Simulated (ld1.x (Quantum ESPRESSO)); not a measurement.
## Rn (Z = 86): one change to a TM potential, before and after

ld1.x (Quantum ESPRESSO) 7.5 input, shortened:

```
&input
   title='Rn', zed=86., rel=2, dft='PBE', iswitch=3,
   config='[Xe] 4f14 5d10 6s2 6p4.5 6d-2', rel_dist='average'
 /
 &inputp
   pseudotype=2, tm=.true., lloc=2,
   nlcc=.true.
 /
3
6S  1  0   2.00   0.00  1.40  1.40  0.0
6P  2  1   4.50   0.00  1.80  1.80  0.0
6D  3  2  -2.00  -0.05  2.00  2.00  0.0
 &test
   configts(1)='6s2 6p4.5'
 /
```

Open shells are filled in proportion to 2j + 1 (rel_dist='average').

All-electron outer shells of the reference configuration (PBE, scalar-relativistic, ld1.x):

```tsv
shell	level (eV)	outermost node (bohr)	outermost maximum (bohr)
6s	-35.57	0.90	1.64
6p	-20.37	1.04	2.00
```

Change: core correction none.

Cutoffs: the cutoffs (Ry, on a coarse ladder) from which the occupation-weighted sum of valence levels, in a spherical-Bessel basis at the reference potential, stays within 10 and 1 mRy of its value at 400 Ry; they do not see the model core or the augmentation charge, which bear on the density cutoff. Errors are all-electron minus pseudo energies relative to the spin-unpolarised reference configuration.

Question: What does the change do?

Answer: The potential gets neither clearly harder nor softer (70 Ry and 160 Ry → 70 Ry and 160 Ry); both files keep a bound ghost (p, s); of the 7 tests that both files solve, the error grows in 0 and shrinks in 7 by more than 15 % and 0.3 meV (median size 22.1 → 8.5 meV). The default core radius of the base comes out at 1.49 bohr.

```tsv
quantity	base	changed
cutoff, loose	70 Ry	70 Ry
cutoff, tight	160 Ry	160 Ry
bound ghosts	s, p3/2, p1/2	s, p3/2, p1/2
error for 6s2 6p6, meV [ΔE -21.20 eV]	-22	-16
error for 6s2 6p5, meV [ΔE -9.20 eV]	-3.5	-2.5
error for 6s2 6p4, meV [ΔE 11.45 eV]	-4.5	-3.0
error for 6s2 6p2, meV [ΔE 81.39 eV]	-172	-78
error for 6s1 6p6, meV [ΔE 5.34 eV]	-24	+8.4
error for 6s2 6p5.5, meV [ΔE -16.23 eV]	-12	-8.5
error for 6s2 6p3, meV [ΔE 41.46 eV]	-51	-29
s: phases at 2.20 bohr within 0.05 rad from the reference energy up to (Ry; the scan ends near 5)	1.3	1.3
p1/2: phases at 2.20 bohr within 0.05 rad from the reference energy up to (Ry; the scan ends near 5)	3.5	3.5
p3/2: phases at 2.20 bohr within 0.05 rad from the reference energy up to (Ry; the scan ends near 5)	to the end of the scan	to the end of the scan
d3/2: phases at 2.20 bohr within 0.05 rad from the reference energy up to (Ry; the scan ends near 5)	n/a	n/a
d5/2: phases at 2.20 bohr within 0.05 rad from the reference energy up to (Ry; the scan ends near 5)	0.2	0.2
```

 A true bound ghost makes a file unfit for plane-wave use even where its test errors are small: the radial tests pick states by their node count and pass the ghost by.

Time and hardware: of two timed runs behind this, the shorter needed 2.3 s of wall time and the longer 3.2 s, on one thread (processor not recorded).
